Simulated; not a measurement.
Initial-state core-level shifts of neutral flerovium when its valence configuration changes from [Rn] 5f14 6d10 7s2 7p2. Method: scalar-relativistic Kohn-Sham, SCAN, spin-polarised, spherical densities, finite nucleus; open shells are filled with parallel spins first (spin-orbit coupling, left out, can overturn this in heavy ions); meta-GGA in the generalised Kohn-Sham scheme; Fermi nuclear charge, rms radius 6.1 fm (estimated from 0.836 A^(1/3) + 0.57 fm); computed with a radial shooting solver on a logarithmic mesh with Libxc functionals. Shifts are changes of the shell-averaged eigenvalues in eV (positive: less bound); the change of the density at the nucleus, which sets a Mossbauer isomer shift, is in e/bohr^3, on a base of 4.885e+07.

| valence | 2s | 3p | 4d | 5p | density at nucleus |
|---|---|---|---|---|---|
| 5f14 6d8 7s2 7p4 | -9.379 | -9.281 | -9.206 | -9.012 | +941 |
| 5f14 6d10 7s1.5 7p2.5 | -0.970 | -0.980 | -0.984 | -0.996 | -1348 |
| 5f14 6d8.5 7s1.5 7p4 | -8.109 | -8.045 | -7.992 | -7.851 | -735 |
| 5f14 6d9 7s2 7p3 | -4.525 | -4.484 | -4.449 | -4.356 | +404 |
| 5f14 6d10 7s1 7p3 | -1.786 | -1.808 | -1.818 | -1.843 | -2868 |
| 5f13 6d10 7s2 7p3 | -14.378 | -15.346 | -14.700 | -13.022 | +1590 |
| 5f14 6d8.5 7s0.5 7p5 | -10.428 | -10.376 | -10.325 | -10.192 | -3680 |
| 5f13.5 6d10 7s2 7p2.5 | -7.168 | -7.649 | -7.335 | -6.512 | +798 |
| 5f14 6d9.5 7s2 7p2.5 | -2.309 | -2.290 | -2.273 | -2.228 | +210 |

Timing: 10 timed runs behind this needed 0.33 to 0.96 s of wall time each (median 0.55 s), on one thread (processor not recorded).
